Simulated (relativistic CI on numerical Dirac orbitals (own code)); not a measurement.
## Electric-dipole lines of Bk28+

These numbers are calculated, not measured: Dirac-Coulomb-Breit CI, KLI orbitals optimised for each configuration, model QED, unscaled Slater integrals (own radial code, finite nucleus).

Configuration list (outside the closed core [Kr] 4d10): 4f¹⁴5s²5p⁶5d, 4f¹⁴5s²5p⁶5f, 4f¹⁴5s²5p⁵5d², 4f¹⁴5s²5p⁶6s, 4f¹⁴5s²5p⁶5g, 4f¹⁴5s5p⁶5d², 4f¹⁴5s²5p⁵5d5f, 4f¹⁴5s²5p⁶6p, 4f¹⁴5s²5p⁵5d5g, 4f¹⁴5s5p⁶5d5f, 4f¹⁴5s²5p⁶6d, 4f¹⁴5s²5p⁵5d6s, 4f¹⁴5s5p⁶5d5g, 4f¹⁴5s²5p⁶6f, 4f¹⁴5s²5p⁶7s, 4f¹⁴5s²5p⁵5d6p, 4f¹⁴5s²5p⁶7p, 4f¹⁴5s²5p⁶6g, 4f¹³5s²5p⁶5d², 4f¹⁴5p⁶5d³, 4f¹⁴5p⁵5d⁴, 4f¹⁴5p⁵5d³5f, 4f¹⁴5p⁶5d5f², 4f¹⁴5p⁶5f³, 4f¹⁴5p⁵5d²5f², 4f¹⁴5p⁶5f²6s, 4f¹⁴5p⁶5f²5g, 4f¹⁴5p⁵5d5f³, 4f¹⁴5s5p⁶5f², 4f¹⁴5s5p⁵5f³. Double excitations out of closed p, d and f shells are left out; levels of such configurations are missing from the list, as are those of other unlisted configurations, and high levels can miss mixing partners. These lack a partner that the ground configuration has and come out too high: 4f¹⁴5s²5p⁵5d5g, 4f¹⁴5s²5p⁵5d6s, 4f¹⁴5s²5p⁵5d6p, 4f¹³5s²5p⁶5d², 4f¹⁴5s²5p⁶6p.

| λ vac (nm) | Lower | Upper | A (s⁻¹) | log gf | S velocity/length |
| --- | --- | --- | --- | --- | --- |
| 5.4421 | 4f¹⁴5s²5p⁶5d ²D3/2 [1] | 4f¹⁴5s²5p⁵5d² ²D°3/2 [42] | 2.98e+12 | 0.72 | 0.75 |
| 5.4729 | 4f¹⁴5s²5p⁶5d ²D5/2 [2] | 4f¹⁴5s²5p⁵5d² ²F°7/2 [47] | 1.02e+12 | 0.56 | 0.77 |
| 5.5137 | 4f¹⁴5s²5p⁶5d ²D5/2 [2] | 4f¹⁴5s²5p⁵5d² ²P°3/2 [46] | 2.66e+12 | 0.69 | 0.84 |
| 5.5515 | 4f¹⁴5s²5p⁶5d ²D5/2 [2] | 4f¹⁴5s²5p⁵5d² ²F°7/2 [45] | 1.99e+12 | 0.87 | 0.77 |
| 5.5568 | 4f¹⁴5s²5p⁶5d ²D5/2 [2] | 4f¹⁴5s²5p⁵5d² ²D°5/2 [44] | 3.10e+12 | 0.94 | 0.74 |
| 5.8527 | 4f¹⁴5s²5p⁶5d ²D3/2 [1] | 4f¹⁴5s²5p⁵5d² ⁴G°5/2 [35] | 1.11e+12 | 0.53 | 0.77 |
| 7.2005 | 4f¹⁴5s²5p⁶5d ²D3/2 [1] | 4f¹⁴5s²5p⁶5f ²F°5/2 [32] | 1.45e+12 | 0.83 | 0.86 |
| 7.2713 | 4f¹⁴5s²5p⁵5d² ⁴F°5/2 [5] | 4f¹⁴5s²5p⁵5d5f ⁴G7/2 [73] | 1.10e+12 | 0.84 | 0.88 |
| 7.2794 | 4f¹⁴5s²5p⁵5d² ²G°7/2 [6] | 4f¹⁴5s²5p⁵5d5f ²G9/2 [75] | 7.15e+11 | 0.75 | 0.94 |
| 7.3375 | 4f¹⁴5s²5p⁵5d² ²G°7/2 [6] | 4f¹⁴5s²5p⁵5d5f ²H9/2 [71] | 6.32e+11 | 0.71 | 0.93 |
| 7.3974 | 4f¹⁴5s²5p⁵5d² ²H°11/2 [13] | 4f¹⁴5s²5p⁵5d5f ⁴H13/2 [104] | 8.18e+11 | 0.97 | 0.90 |
| 7.4031 | 4f¹⁴5s²5p⁵5d² ⁴G°9/2 [9] | 4f¹⁴5s²5p⁵5d5f ⁴H11/2 [96] | 7.99e+11 | 0.90 | 0.92 |
| 7.4261 | 4f¹⁴5s²5p⁵5d² ²G°9/2 [19] | 4f¹⁴5s²5p⁵5d5f ⁴G11/2 [119] | 1.00e+12 | 1.00 | 0.87 |
| 7.4428 | 4f¹⁴5s²5p⁵5d² ⁴D°3/2 [3] | 4f¹⁴5s²5p⁵5d5f ⁴F5/2 [62] | 7.72e+11 | 0.59 | 0.92 |
| 7.6482 | 4f¹⁴5s²5p⁵5d² ⁴G°11/2 [21] | 4f¹⁴5s²5p⁵5d5f ²I13/2 [126] | 1.33e+12 | 1.21 | 0.89 |
| 7.8859 | 4f¹⁴5s²5p⁶5d ²D5/2 [2] | 4f¹⁴5s²5p⁶5f ²F°7/2 [33] | 1.04e+12 | 0.89 | 0.87 |
| 8.2154 | 4f¹⁴5s²5p⁶5d ²D5/2 [2] | 4f¹⁴5s²5p⁵5d² ²D°5/2 [31] | 9.87e+11 | 0.78 | 0.64 |
| 8.2615 | 4f¹⁴5s²5p⁶5d ²D5/2 [2] | 4f¹⁴5s²5p⁵5d² ²P°3/2 [30] | 8.86e+11 | 0.56 | 0.80 |
| 8.3401 | 4f¹⁴5s²5p⁶5f ²F°7/2 [33] | 4f¹⁴5s²5p⁶5g ²G9/2 [149] | 1.45e+12 | 1.18 | 0.82 |
| 8.4224 | 4f¹⁴5s²5p⁶5d ²D3/2 [1] | 4f¹⁴5s²5p⁵5d² ²D°3/2 [22] | 7.86e+11 | 0.52 | 0.66 |

Terms are leading LS components. Brackets give the number of a level in order of energy, since labels repeat. The list gives strong lines, with weight on those to low levels, among the lowest 400 of 7616 levels, so that lines to higher ones, which can be the strongest, are missing. Levels whose partners in the same complex of configurations lie outside the list can be far off, and so can their lines. Rates are taken at the computed energies, electric ones in the length gauge. A velocity-to-length ratio far from 1 marks an uncertain rate.

At this charge energies of transitions that change n are usually good to better than 1 %, and those within a shell (Δn = 0) to a few per cent.

LS names give the leading component of a level, which can be under half, so a name can repeat, a term be missing and a line seem to break the LS rules.

Timing: the calculation behind this took 11 s of wall time on one thread of AMD EPYC 9R45 (Zen 5). The host was shared, so the time is rough.
